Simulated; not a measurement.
A set of 12 reactions (ligand exchange), with CCSD(T)/CBS values in kJ/mol:

| reaction | ΔE |
| --- | --- |
| `C=C[SiH](O)[GeH2][OH]` + CH₃NH₂ → `C[NH][GeH2][OH]` + `C=C[SiH2]O` | -6.4 |
| `C=C[Si](C)(F)Cl` + H–F → `C=C[Si](F)(F)Cl` + CH₄ | -143.5 |
| `[SiH3]C[S][GaH2]` + `CCO` → `CC[O][GaH2]` + `[SiH3]CS` | 39.9 |
| `[AlH2][SiH2]BC[SiH3]` + CH₃OH → `CO[SiH2][AlH2]` + `BC[SiH3]` | -77.7 |
| `C[NH][Al]([F])[Br]` + H–F → `C[NH][Al]([F])[F]` + HBr | -17.1 |
| `[CH3][Ge]([NH2])([F])[F]` + HBr → `[CH3][Ge]([F])([F])[Br]` + NH₃ | -57.0 |
| `NC(N)([SiH3])S` + `[OH][Sn][Cl]` → `[SiH3][O][Sn][Cl]` + `NC(N)S` | -134.7 |
| `B[NH][Al]([CH3])[CH3]` + NH₃ → `[CH3][Al]([CH3])[NH2]` + `BN` | -11.7 |
| `N[SiH2]N[SiH2]Cl` + CH₃OH → `CO[SiH2]N[SiH2]Cl` + NH₃ | -48.3 |
| `N=C[O][AlH2]` + `C[SiH2]N` → `C[SiH2][NH][AlH2]` + `N=CO` | 10.5 |
| `[CH3][GeH]([OH])[BH]O` + H₂Te → `[CH3][GeH]([OH])[TeH]` + `BO` | -99.2 |
| `NB(O)CF` + `C=N` → `C=NB(N)O` + `CF` | -45.4 |

Computed with an electronic-structure code on PBE0-D4/def2-TZVP structures; ΔE is electronic, products minus reactants. CBS: MP2 limit from def2 TZ/QZ plus the TZ coupled-cluster correction, frozen cores. This one scheme is used for every species. Functionals use def2-TZVPP. B3LYP here is the variant with VWN-RPA as its local correlation; programs differ in this. def2 core potentials past Kr. For Br, Ga, Ge, Sn, Te outer-core shells are correlated without core-valence functions, which leaves a few kJ/mol of doubt a bond. Scalar relativity is left out up to krypton. Each species was taken in one conformer, which may not be the lowest.

Q: Give the mean, mean absolute and largest difference (level minus CCSD(T)/CBS, kJ/mol) for: PBE-D4, PBE0-D4, B3LYP-D4, ωB97X-V, ωB97M-V, B2PLYP, PBE, B3LYP, HF/def2-TZVPP, MP2/def2-TZVPP, SCS-MP2/def2-TZVPP, CCSD/def2-TZVPP, CCSD(T)/def2-TZVPP, CCSD/CBS(def2). (Estimate.)

A: The calculation gave: 
```json
{"level": "PBE-D4", "mean": "5.3", "mean absolute": "8.0", "largest": "23.4"}
{"level": "PBE0-D4", "mean": "3.7", "mean absolute": "5.9", "largest": "15.8"}
{"level": "B3LYP-D4", "mean": "-2.0", "mean absolute": "3.3", "largest": "-7.4"}
{"level": "ωB97X-V", "mean": "-1.2", "mean absolute": "2.4", "largest": "-5.3"}
{"level": "ωB97M-V", "mean": "-0.9", "mean absolute": "2.1", "largest": "-4.2"}
{"level": "B2PLYP", "mean": "-4.1", "mean absolute": "4.7", "largest": "-11.0"}
{"level": "PBE", "mean": "4.2", "mean absolute": "7.4", "largest": "19.9"}
{"level": "B3LYP", "mean": "-3.7", "mean absolute": "5.9", "largest": "-14.0"}
{"level": "HF/def2-TZVPP", "mean": "-11.2", "mean absolute": "12.8", "largest": "-35.0"}
{"level": "MP2/def2-TZVPP", "mean": "-2.9", "mean absolute": "3.0", "largest": "-8.1"}
{"level": "SCS-MP2/def2-TZVPP", "mean": "-4.9", "mean absolute": "5.3", "largest": "-13.0"}
{"level": "CCSD/def2-TZVPP", "mean": "-2.0", "mean absolute": "3.8", "largest": "-8.1"}
{"level": "CCSD(T)/def2-TZVPP", "mean": "-0.7", "mean absolute": "2.4", "largest": "6.1"}
{"level": "CCSD/CBS(def2)", "mean": "-1.3", "mean absolute": "1.9", "largest": "-6.1"}
```

The largest T1 diagnostic in the set is 0.017, for `[OH][Sn][Cl]` (customary mark 0.02).

CCSD(T)/CBS is a level of theory with its own doubt, and the functionals carry their triple-zeta basis error, so these figures describe this set and don't rank the functionals.

Wall times of runs on species here (2 to 15 atoms): PBE-D4/def2-TZVPP single point (43 runs), 0.2 to 5.5 s each on 2 to 4 threads, plus one NVIDIA H100 GPU for 3 of the runs; B3LYP-D4/def2-TZVPP single point (43 runs), 0.25 to 10 s each on 2 to 4 threads, plus one NVIDIA H100 GPU for 3 of the runs; B97M-V/def2-TZVPP single point (31 runs), 0.45 to 19 s each on 2 to 4 threads; wB97M-V/def2-TZVPP single point (43 runs), 0.55 to 23 s each on 2 to 4 threads, plus one NVIDIA H100 GPU for 3 of the runs; PBE0-D4/def2-TZVP relaxation (43 runs), 0.76 s to 3 min each on 2 to 4 threads, plus one NVIDIA H100 GPU for 4 of the runs; PBE0-D4/def2-TZVP vibrational analysis (30 runs), 1.2 s to 4.7 min each on 2 to 4 threads. They ran on various AMD EPYC and Arm Neoverse processors (where recorded). Some hosts and some GPUs were shared, so the times are rough. The program was a development build.
